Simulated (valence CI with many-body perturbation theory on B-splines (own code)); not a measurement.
The numbers below are computed, except where a source is named.
## Fr²³⁺: magnetic and hyperfine properties of the levels

Level of theory: relativistic CI+MBPT: four valence electrons over a frozen Dirac-Fock core [Kr] 4d10 4f14, radial functions for each j: 11 s, 11 p, 10 d, 8 f, 5 g, 2 h, with the one-electron correlation potential Σ1, the two-electron term Σ2, the three-electron term Σ3, Breit, model QED; selected CI, second order for the rest, scaled by the run's own slope (own B-spline code, finite nucleus).

No measured levels were compared; by estimate levels hold to about 250 cm⁻¹ or 0.2 % of their energy and the worst to 1 %, as in measured heavy ions of charge 2 to 7. The list stops below the first excitations out of the core.

A/g_I is the dipole constant over the nuclear g factor μ/I (μ in nuclear magnetons, uniformly magnetised nucleus), B/Q the quadrupole constant per barn. Both hold the static response of the core; the bare values leave it out. Large factors of s and p1/2 electrons are usually good to 5 to 10 %; those of open d and f shells near neutrality can be off by tens of per cent, and small factors of p3/2, d and f electrons come from cancelling terms and can be off by a factor of two or in sign, in half-filled shells by more. B is blank for J = 1/2, where it vanishes, and for nearly pure S terms. Energies count from the lowest level. Levels with J = 0 are left out.

Levels are named by their leading jj configuration (3d3/2^4 stands for four electrons in 3d with j = 3/2), which in mixed levels can hold well under half, so a name can repeat and another be missing.

| Level | E (eV) | g | A/g_I (MHz) | A/g_I bare | B/Q (MHz/b) | B/Q bare |
| --- | --- | --- | --- | --- | --- | --- |
| (5s^2 5p1/2 5p3/2) J=1 | 43.688 | 1.499 | -39400 | -39100 | 23600 | 22200 |
| (5s^2 5p1/2 5p3/2) J=2 | 45.998 | 1.182 | 82300 | 78000 | 40100 | 37700 |
| (5s^2 5p3/2^2) J=2 | 91.506 | 1.315 | 22200 | 20300 | 6940 | 6570 |
| (5s 5p1/2^2 5p3/2) J=2 | 99.108 | 1.579 | 220000 | 209000 | 41000 | 38500 |

Cost: the run behind this took 1.9 min (wall time) on one thread of Arm Neoverse V1. The host was shared with other jobs, which can slow a run.
